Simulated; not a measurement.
System: CBr3Cl, charge 0, singlet. CBr3Cl (SMILES ClC(Br)(Br)Br).
B3LYP-D3(BJ)/def2-TZVP minimum from the program:
```xyz
5

Cl     1.9596    -0.6307    -0.2305
C      0.2885    -0.0929    -0.0339
Br     0.1629     1.8212    -0.4275
Br    -0.2939    -0.4149     1.8077
Br    -0.8703    -1.0840    -1.2624
```

Wanted: atomisation energy (electronic, to ground-state atoms), in kJ/mol. UHF or UKS for unpaired electrons; spin-orbit terms are left out. Correlated methods leave the cores frozen (noble-gas shells, and filled d and f shells in the p block). No relativity. CBS(X,Y): correlation extrapolated as X^-3, Hartree-Fock from the larger set. A bracket is a step between two methods taken in the basis named. Spin-orbit terms, left out, reach several kcal/mol for Br and I, and more for heavier atoms.

CCSD(T)/CBS(def2-TZVPP,def2-QZVPP) + [CCSDT(Q) - CCSD(T)]/def2-SVP gives 1155.9 kJ/mol.

Question: How far off this value is PBE/def2-TZVPD, in which direction, and which of these levels come nearer: B3LYP/def2-TZVPD, CCSD(T)/CBS(def2-TZVPP,def2-QZVPP)?

Answer: PBE gives 1236.9 kJ/mol, 81.0 kJ/mol above it. Differences of the others: B3LYP/def2-TZVPD -72.0; CCSD(T)/CBS(def2-TZVPP,def2-QZVPP) -2.1 kJ/mol. Nearer than PBE: B3LYP/def2-TZVPD, CCSD(T)/CBS(def2-TZVPP,def2-QZVPP).
